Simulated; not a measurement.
Program: an electronic-structure code.

The input (input.yaml):

```yaml
crystal:
  periodic: [false, false, false]
  atoms:
    - { symbol: Ga, position_ang: [0.044383, -0.08778, -0.228711] }
    - { symbol: "N", position_ang: [-0.745178, -0.369302, 1.376312] }
    - { symbol: H, position_ang: [-1.725896, -0.585141, 1.568799] }
    - { symbol: H, position_ang: [-0.23988, -0.439269, 2.185381] }
    - { symbol: Cl, position_ang: [2.036947, 0.543086, -0.551342] }
    - { symbol: H, position_ang: [-0.853874, -0.51711, -1.42166] }
basis:
  gaussian: { orbitals: def2-SVP }
hamiltonian:
  xc: hf
md:
  timestep: 1.0
  n_steps: 25
  ensemble: nvt_nose_hoover
  temperature: 3000.0
  initial_velocities: maxwell_boltzmann
  seed: 951129
  nose_hoover: { tau: 100.0, chain_length: 5 }
  dt: 0.5
```

Run as:

```bash
$ dft run input.yaml --threads 1 --pin off --max-ram 2048MiB --backend cpu --events-out ev --progress --plain --runs-dir out
```

Problem. What happens when this is run?

Solution. The program refused the input.

```
Error: YAML parse error: error: line 22 column 3: unknown field `dt`, expected one of timestep, n_steps, ensemble, temperature, temperature_schedule, friction, pressure, stress_2d, fix_cell, beads, quantum_up_to, nose_hoover, initial_velocities, initial_site_velocities, seed, constraints, density_extrapolation, masses
  --> <input>:22:3
   |
20 |   seed: 951129
21 |   nose_hoover: { tau: 100.0, chain_length: 5 }
22 |   dt: 0.5
   |   ^ unknown field `dt`, expected one of timestep, n_steps, ensemble, temperature, temperature_schedule, friction, pressure, stress_2d, fix_cell, beads, quantum_up_to, nose_hoover, initial_velocities, initial_site_velocities, seed, constraints, density_extrapolation, masses
```

Cost: the run behind this (6 atoms in its input) lasted 0.03 s of wall time on one thread of Arm Neoverse N1. The host was shared with other jobs. The program was a development build.
